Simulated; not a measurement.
CH7FGeSi can be A, `[CH3][GeH]([F])[SiH3]`, or B, `C[SiH2][GeH2][F]`.

Isolated molecules relaxed with PBE0-D4/def2-TZVP; ΔE leaves out vibrations. CBS: MP2 limit from def2 TZ/QZ plus the TZ coupled-cluster correction, frozen cores. Functionals use def2-TZVPP. For Ge outer-core shells are correlated without core-valence functions, which leaves a few kJ/mol of doubt a bond. Scalar relativity is left out up to krypton. Each species was taken in one conformer, which may not be the lowest.

**Question.** Which isomer does CCSD(T)/CBS put lower? Give the gap. (Best estimate.)

**Answer.** The calculation gave: B, by 0.1 kcal/mol. So small a gap doesn't settle the order.

**Question.** Give E(B) − E(A) in kcal/mol with B2PLYP, CCSD(T)/def2-TZVPP, ωB97M-V, BLYP-D4, PBE0-D4, CCSD(T)/def2-SVP, CCSD/def2-TZVPP. (Estimate.)

**Answer.** The program gave: B2PLYP -0.4, CCSD(T)/def2-TZVPP 0.2, ωB97M-V -1.0, BLYP-D4 -0.8, PBE0-D4 -1.0, CCSD(T)/def2-SVP -0.1, CCSD/def2-TZVPP 0.1. The order is the other way round with CCSD(T)/def2-TZVPP, CCSD/def2-TZVPP.

**Question.** Does the order hold for the free energy at 298.15 K (harmonic terms from PBE0-D4)? (An estimate is asked.)

**Answer.** The program gave: Too close to call: G(B) − G(A) = 0.0 kcal/mol, for one conformer each. Modes under 60 cm⁻¹, often nearly free rotors, make the harmonic entropy too high.

Largest T1 diagnostic: 0.012.

Leaving LDA and LC-ωPBE aside and taking each functional with its dispersion term where it has one, the values, not all of them listed here, spread over 1.4 kcal/mol, from B97M-V to B2PLYP.

Wall-clock times of runs on species here (11 atoms): BLYP-D4/def2-TZVPP single point (2 runs), 2.1 to 2.3 s each; CCSD(T)/def2-SVP single point (2 runs), 7.5 to 8 s each; wB97M-V/def2-TZVPP single point (2 runs), 11 to 14 s each; CCSD(T)/def2-TZVPP single point (2 runs), 2.6 to 3.7 min each. They ran on 4 threads of Arm Neoverse V1 or Arm Neoverse V2 (where recorded). Some hosts were shared, so the times are rough. The program was a development build.
